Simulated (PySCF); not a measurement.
**Removal energies of Cn from EOM-IP-GCCSD**

Reference: closed-shell Cn, [Rn] 5f14 6d10 7s2; one electron is removed. Calculated with PySCF 2.14, two-component X2C-1e with screened spin-orbit coupling, dyall-v2z with one added diffuse shell each of s, p, d, f type (27s24p17d13f, 275 functions); frozen [Xe] 4f14 5d10 5f14; the 234 highest virtual spinors dropped; of the others 110 kept and the rest restored at second order. No Breit or QED terms. Binding energies in eV.

| level | Koopmans | second order | EOM-CCSD |
| --- | --- | --- | --- |
| 6p3/2 | 65.604 | 59.537 | 61.859 |
| 6d3/2 | 15.436 | 13.789 | 14.838 |
| 7s1/2 | 12.254 | 13.217 | 13.369 |
| 6d5/2 | 12.023 | 10.740 | 11.580 |

In EOM-CCSD the overlap with the one-orbital guess is low for 6p3/2 (weight 0.80). That can mean mixing with two-hole, one-particle states, where second order and EOM-CCSD lose accuracy, or only a rotation among the degenerate components of the shell; the terms of those configurations are not listed.

Only part of the computed levels is shown.

Where second order misses EOM-CCSD by more than 1 eV, it overshoots the relaxation and correlation of that hole or particle, which higher orders damp.

Cost: the PySCF run behind this lasted 25 s of wall time on 8 threads of Arm Neoverse V1. The host was shared with other jobs. Work shared with other runs, such as the integrals, isn't counted.
